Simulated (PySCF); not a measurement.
Isomers of C7H13PS, mass 160.048 u with the commonest isotopes. Theory: PBE0/pcSseg-1 in PySCF (dipole) on a GFN2-xTB geometry, gas phase. One conformer each, none proved a minimum here; rigid rotors.

Question: Order these by rotational constant A, largest first.
A. `[CH2:1]=[CH:2][C@@H:3]1[CH2:4][CH2:5][C@H:6]([CH3:7])[P@H:8]1=[S:9]` with C1–C2–C3–C4 169°, C2–C3–C4–C5 -85°, C3–C4–C5–C6 -53°, C4–C5–C6–C7 165°, C5–C6–P8–S9 -145°
B. `[CH:1]#[C:2][CH2:3][P@:4]([CH3:5])(=[S:6])[CH:7]([CH3:8])[CH3:9]` with C2–C3–P4–C5 -59°, C3–P4–C7–C8 -175°
C. `[CH:1]#[C:2][P@@:3]([CH3:4])(=[S:5])[C@@H:6]([CH3:7])[CH2:8][CH3:9]` with C2–P3–C6–C7 170°, P3–C6–C8–C9 167°
D. `[CH3:1][CH2:2][CH2:3][P@@:4]1(=[S:5])[CH:6]=[C:7]1[CH2:8][CH3:9]` with C1–C2–C3–P4 60°, C2–C3–P4–S5 51°, C6–C7–C8–C9 3°
E. `[CH3:1][P:2]([CH3:3])(=[S:4])[C:5]1=[CH:6][CH2:7][CH2:8][CH2:9]1` with C1–P2–C5–C6 119°, C5–C6–C7–C8 13°, C6–C7–C8–C9 -21°, C7–C8–C9–C5 21°, P2–C5–C9–C8 167°

Answer: E (1925 MHz), D (1491 MHz), B (1410 MHz), C (1319 MHz), A (1255 MHz).

Question: Order these by rotational constant C, largest first.
A. `[CH3:1][CH2:2][CH2:3][P@@:4]1(=[S:5])[CH:6]=[C:7]1[CH2:8][CH3:9]` with C1–C2–C3–P4 60°, C2–C3–P4–S5 51°, C6–C7–C8–C9 3°
B. `[CH:1]#[C:2][CH2:3][P@:4]([CH3:5])(=[S:6])[CH:7]([CH3:8])[CH3:9]` with C2–C3–P4–C5 -59°, C3–P4–C7–C8 -175°
C. `[CH2:1]=[CH:2][C@@H:3]1[CH2:4][CH2:5][C@H:6]([CH3:7])[P@H:8]1=[S:9]` with C1–C2–C3–C4 169°, C2–C3–C4–C5 -85°, C3–C4–C5–C6 -53°, C4–C5–C6–C7 165°, C5–C6–P8–S9 -145°
D. `[CH3:1][P:2]([CH3:3])(=[S:4])[C:5]1=[CH:6][CH2:7][CH2:8][CH2:9]1` with C1–P2–C5–C6 119°, C5–C6–C7–C8 13°, C6–C7–C8–C9 -21°, C7–C8–C9–C5 21°, P2–C5–C9–C8 167°
E. `[CH:1]#[C:2][P@@:3]([CH3:4])(=[S:5])[C@@H:6]([CH3:7])[CH2:8][CH3:9]` with C2–P3–C6–C7 170°, P3–C6–C8–C9 167°

Answer: B (792.6 MHz), E (774.1 MHz), C (755.5 MHz), D (674.1 MHz), A (636.8 MHz).

Question: Order these by dipole moment, smallest first.
A. `[CH:1]#[C:2][CH2:3][P@:4]([CH3:5])(=[S:6])[CH:7]([CH3:8])[CH3:9]` with C2–C3–P4–C5 -59°, C3–P4–C7–C8 -175°
B. `[CH3:1][P:2]([CH3:3])(=[S:4])[C:5]1=[CH:6][CH2:7][CH2:8][CH2:9]1` with C1–P2–C5–C6 119°, C5–C6–C7–C8 13°, C6–C7–C8–C9 -21°, C7–C8–C9–C5 21°, P2–C5–C9–C8 167°
C. `[CH3:1][CH2:2][CH2:3][P@@:4]1(=[S:5])[CH:6]=[C:7]1[CH2:8][CH3:9]` with C1–C2–C3–P4 60°, C2–C3–P4–S5 51°, C6–C7–C8–C9 3°

Answer: A (4.19 D), C (4.82 D), B (4.98 D).

```tsv
SMILES	point group	Ia (u·Å²)	Ib (u·Å²)	Ic (u·Å²)	κ	μa (D)	μb (D)	μc (D)
CCC[P@@]1(=S)C=C1CC	C1	338.94	639.94	793.62	-0.64	2.76	3.58	1.66
C#CC[P@](C)(=S)C(C)C	C1	358.54	532.94	637.65	-0.50	3.37	1.90	1.63
C#C[P@@](C)(=S)[C@@H](C)CC	C1	383.19	560.08	652.84	-0.53	1.60	1.97	3.44
CP(C)(=S)C1=CCCC1	C1	262.48	637.15	749.68	-0.81	3.48	3.56	0.06
C=C[C@@H]1CC[C@H](C)[P@H]1=S	C1	402.61	445.58	668.90	0.52	2.47	4.01	0.68
```

Timing: 5 timed runs behind this (PBE0/pcSseg-1 NMR shielding; inputs of 22 atoms) took 51 s to 2.5 min of wall time each (median 2.4 min), on one thread of Arm Neoverse V1 (where recorded). Some hosts were shared, so the times are rough.
